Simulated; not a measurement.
Results of a calculation; reference values are marked as such.
Ionisation of Bh, [Rn] 5f14 6d5 7s2, to Bh+, [Rn] 5f14 6d4 7s2, under several functionals. Non-relativistic Kohn-Sham, spin-polarised, spherical densities, point nucleus; open shells are filled with parallel spins first (spin-orbit coupling, left out, can overturn this in heavy ions); a radial shooting solver on a logarithmic mesh with Libxc functionals.

\begin{tabular}{lrrrrrr}
functional & E(Bh) (hartree) & Exc (hartree) & IE (eV) & -e(HOMO) (eV) & <r> HOMO (bohr) & IE error (eV) \\ \hline
PW91 & -36741.8939 & -560.7168 & 12.782 & 3.831 & 3.954 & +5.082 \\
LDA (Slater exchange, VWN5 correlation) & -36727.4478 & -546.1701 & 12.844 & 4.057 & 3.895 & +5.144 \\
SOGGA & -36732.3801 & -551.1348 & 12.708 & 3.696 & 3.969 & +5.008 \\
LDA (Slater exchange, Perdew-Zunger correlation) & -36727.4135 & -546.1352 & 12.787 & 4.101 & 3.880 & +5.087 \\
RPBE & -36739.9193 & -558.7295 & 12.737 & 3.721 & 4.006 & +5.037 \\
exchange-only PBE & -36732.4357 & -551.1688 & 11.958 & 3.075 & 4.187 & +4.258 \\
MS2 meta-GGA & -36737.4988 & -556.2894 & 12.869 & 3.939 & 3.983 & +5.169 \\
\end{tabular}

NIST Atomic Spectra Database: 7.7 eV (semi-empirical). Closest: exchange-only PBE. The Delta-SCF values span 0.91 eV, the total energies 14.48 hartree. The highest occupied level is 7s. Relativity is left out here, which matters for elements this heavy. Open shells are spherical and high-spin; term and fine-structure splittings are not resolved.

Run times: 14 timed runs behind this took 0.26 to 0.43 s of wall time each (median 0.27 s), on one thread (processor not recorded).
